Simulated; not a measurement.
Values are calculated unless marked as measured or tabulated.
Neutral actinium, 89 electrons, occupied as [Hg] 6p5.5 6d1.5 7s2 (fractional occupations, a model configuration). Level of theory: scalar-relativistic Kohn-Sham, XLYP, spin-polarised, spherical densities, finite nucleus; open shells are filled with parallel spins first (spin-orbit coupling, left out, can overturn this in heavy ions); Fermi nuclear charge, rms radius 5.6697 fm (a radial shooting solver on a logarithmic mesh with Libxc functionals).

Local quantities along the radius. ELF = 1/(1 + alpha^2) is the electron localisation function; alpha = (tau - tau_W)/tau_unif compares the Pauli kinetic energy density with that of the uniform gas (summed over spins); s = |grad rho|/(2 (3 pi^2)^(1/3) rho^(4/3)) is the reduced gradient. tau is taken from the large components.

| r (bohr) | ELF | alpha | s |
|---|---|---|---|
| 0.001256 | 0.999 | 0.02371 | 0.8351 |
| 0.001743 | 0.999 | 0.02842 | 0.7371 |
| 0.0024 | 0.999 | 0.03600 | 0.6752 |
| 0.003305 | 0.998 | 0.04922 | 0.6427 |
| 0.004552 | 0.995 | 0.07430 | 0.6379 |
| 0.006268 | 0.984 | 0.1271 | 0.6602 |
| 0.008702 | 0.938 | 0.2564 | 0.7063 |
| 0.01198 | 0.753 | 0.5731 | 0.7420 |
| 0.0165 | 0.422 | 1.170 | 0.6602 |
| 0.02273 | 0.354 | 1.352 | 0.4050 |
| 0.0313 | 0.596 | 0.8236 | 0.2807 |
| 0.04345 | 0.743 | 0.5876 | 0.3720 |
| 0.05983 | 0.549 | 0.9062 | 0.4755 |
| 0.0824 | 0.357 | 1.343 | 0.2988 |
| 0.1135 | 0.640 | 0.7494 | 0.2301 |
| 0.1563 | 0.627 | 0.7707 | 0.4342 |
| 0.2169 | 0.301 | 1.523 | 0.2875 |
| 0.2987 | 0.666 | 0.7083 | 0.2047 |
| 0.4114 | 0.615 | 0.7913 | 0.4842 |
| 0.5665 | 0.320 | 1.459 | 0.4423 |
| 0.7802 | 0.647 | 0.7394 | 0.3903 |
| 1.074 | 0.470 | 1.063 | 0.6329 |
| 1.492 | 0.427 | 1.158 | 0.5701 |
| 2.054 | 0.584 | 0.8448 | 0.7423 |
| 2.829 | 0.297 | 1.538 | 0.9340 |
| 3.895 | 0.386 | 1.260 | 0.9600 |
| 5.364 | 0.544 | 0.9156 | 1.624 |
| 7.447 | 0.234 | 1.808 | 3.668 |
| 10.26 | 0.012 | 9.105 | 10.90 |
| 14.12 | 0.000 | 130.4 | 47.71 |

On this mesh the ELF has minima near r = 0.019, 0.082, 0.22, 0.57, 1.3, 3.3 bohr, which separate the shells, and maxima near 0.043 (0.74), 0.13 (0.71), 0.35 (0.72), 0.78 (0.65), 2.1 (0.58), 5.4 (0.54).

Self-consistent cycle (total energy in hartree, residual of the potential): 1: -25692.37744, 9e+00; 2: -25693.99573, 5e+00; 3: -25693.79016, 9e-01; 4: -25693.59939, 6e-02; 5: -25693.60834, 1e-02; 6: -25693.61287, 2e-03; 7: -25693.61292, 8e-04; 8: -25693.61292, 7e-05; 9: -25693.61293, 2e-05; 10: -25693.61292, 1e-05; 11: -25693.61292, 3e-07; 12: -25693.61292, 1e-07; 13: -25693.61292, 3e-08; 14: -25693.61292, 9e-09.

Time and hardware: the run behind this needed 0.38 s (wall time) on one thread of Intel Xeon Platinum 8375C. The host was shared with other jobs.
